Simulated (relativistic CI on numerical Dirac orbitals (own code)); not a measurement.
Rf85+: sensitivity of the levels to the model

Base calculation: Dirac-Coulomb-Breit CI, KLI orbitals optimised for each configuration, model QED (radiative potential, 1s self-energy scaled to tabulated hydrogen-like ionisation energies), unscaled Slater integrals.

Configurations in the expansion (outside the closed core [Ne]): 3s²3p⁶3d, 3s²3p⁵3d², 3s3p⁶3d², 3s²3p⁶4s, 3s²3p⁶4p, 3s²3p⁶4d, 3s²3p⁵3d4s, 3s²3p⁶4f, 3s²3p⁵3d4p, 3p⁶3d³, 3p⁵3d⁴, 3p⁵3d³4s. Double excitations out of closed p, d and f shells are left out; levels of such configurations are missing from the list, as are those of other unlisted configurations, and high levels can miss mixing partners. These lack a partner that the ground configuration has and come out too high: 3s²3p⁵3d4p.

Variants: (1) Breit term removed; (2) configuration mixing switched off. Shifts of the energy above 3s²3p⁶3d ²D3/2, in eV, for the lowest level and the first level of each name with at least 55 % of one term (blank where a level changes its place among those of its configuration and J or its character, or is not in the variant):

```tsv
Level	Base	Δ(1)	Δ(2)
3s²3p⁶3d ²D3/2	0.00	0.00	0.00
3s²3p⁶3d ²D5/2	373.68	+6.72	-0.06
3s²3p⁵3d² ⁴D°1/2	407.80	+2.18	-0.85
3s²3p⁵3d² ⁴G°9/2	767.26	+12.43	-0.86
3s²3p⁵3d² ²H°11/2	782.91	+15.86	-0.86
3s²3p⁵3d² ²G°9/2	811.28	+13.06	-0.86
3s²3p⁵3d² ²F°5/2	850.67	+11.15	-0.56
3s²3p⁵3d² ²P°1/2	859.32	+8.53	-0.85
3s²3p⁵3d² ⁴G°11/2	1138.67	+20.43	-0.85
3s²3p⁵3d² ²H°9/2	2703.82	+33.84	-0.86
3s3p⁶3d² ⁴F3/2	2708.56	+6.66	-0.98
3s3p⁶3d² ⁴F7/2	3076.45	+15.32	-0.96
3s3p⁶3d² ⁴P3/2	3093.20	+11.85	-0.98
3s3p⁶3d² ²G9/2	3101.30	+18.18	-0.89
```

At this charge energies of transitions that change n are usually good to better than 1 %, and those within a shell (Δn = 0) to a few per cent.

Ionisation energy from the two ground configurations alone: base 12409.3 eV; Breit term removed 12424.3 eV. The NIST ASD value (theoretical) is 12410 eV.

LS names give the leading component of a level, which can be under half, so a name can repeat, a term be missing and a line seem to break the LS rules.

Time and hardware: 3 timed runs behind this took 0.5 to 0.97 s of wall time each, on one thread of Arm Neoverse N1. The hosts were shared, so the times are rough.
